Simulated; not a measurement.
Ac LX, configuration [Ar] 3d10 4s2. All-electron calculation, Dirac Kohn-Sham, relativistic LDA (MacDonald-Vosko exchange, VWN5 correlation), spin-unpolarised, spherical densities, finite nucleus; Fermi nuclear charge, rms radius 5.6697 fm. Program: a radial shooting solver on a logarithmic mesh with Libxc functionals. Some entries of the table are withheld. Estimate them.

orbital  occ.  eigenvalue (eV)  <r> (bohr)  <r^2> (bohr^2)
1s1/2       2        -109509.2     0.01441       0.0002902
2s1/2       2              (1)     0.05960        0.004275
2p1/2       2        -22381.42     0.04843             (2)
2p3/2       4        -19164.24     0.05813             (3)
3s1/2       2        -8186.614      0.1523         0.02665
3p1/2       2        -7886.455         (4)         0.02388
3p3/2       4        -7116.475         (5)         0.02939
3d3/2       4              (6)      0.1370             (7)
3d5/2       6              (8)      0.1418             (9)
4s1/2       2        -4067.762      0.2998            (10)

Answer. 
(1) 2s1/2 eigenvalue (eV): -23055.93
(2) 2p1/2 <r^2> (bohr^2): 0.002961
(3) 2p3/2 <r^2> (bohr^2): 0.004115
(4) 3p1/2 <r> (bohr): 0.1429
(5) 3p3/2 <r> (bohr): 0.1592
(6) 3d3/2 eigenvalue (eV): -6646.066
(7) 3d3/2 <r^2> (bohr^2): 0.02188
(8) 3d5/2 eigenvalue (eV): -6483.078
(9) 3d5/2 <r^2> (bohr^2): 0.02333
(10) 4s1/2 <r^2> (bohr^2): 0.1014

The calculation behind this took 0.06 s on one thread (processor not recorded).
